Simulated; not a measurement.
Total energies of Cu(acnac)(AsMe3) (C8H17AsCuNO) from the program at PBE0-D4/def2-SVP, gas phase (1 Eh = 27.2114 eV = 2625.5 kJ/mol). The reference geometry is relaxed at PBE-D4/def2-SVP.

| state | geometry | energy (Eh) |
| --- | --- | --- |
| charge 0 singlet | reference | -4319.68546 |
| charge 1 doublet | reference | -4319.43951 |
| charge -1 doublet | reference | -4319.63229 |

Question: Work out the vertical ionisation energy to the doublet.

Answer: E(charge 1 doublet) − E(charge 0 singlet) = -4319.43951 − (-4319.68546) = 0.24595 Eh = 6.69 eV. For comparison, −ε of the highest occupied level is 5.08 eV at this level, 1.61 eV less.

Question: Work out the vertical electron affinity, to the doublet.

Answer: E(charge 0 singlet) − E(charge -1 doublet) = -4319.68546 − (-4319.63229) = -0.05317 Eh = -1.45 eV; negative, so the extra electron isn't bound. The basis lacks diffuse functions, which makes affinities too small.

Question: Give the fundamental gap IE − EA, the Mulliken electronegativity (IE + EA)/2 and the hardness (IE − EA)/2.

Answer: From the values in Eh: IE − EA = 0.24595 − (-0.05317) = 0.29912 Eh = 8.14 eV; (IE + EA)/2 = 2.62 eV; (IE − EA)/2 = 4.07 eV. The HOMO–LUMO gap of the same run is 5.03 eV, 3.11 eV smaller than the fundamental gap.

At PBE0-D4/def2-SVP the highest occupied level of the charge -1 doublet lies above zero (up to 2.97 eV). By energy differences it is unbound by 1.45 eV (vertical, to the charge 0 singlet, at PBE0-D4/def2-SVP) and held by the finite basis.

Run times: 3 timed runs behind this (PBE0-D4/def2-SVP single point; inputs of 29 atoms) took 12 to 70 s of wall time each, on 4 threads of Arm Neoverse V2. Launch command: `dft run in.yaml --threads 4 --pin off --events-out ev --progress --plain --max-ram 6963MiB`. The hosts were shared, so the times are rough. The program was a development build.
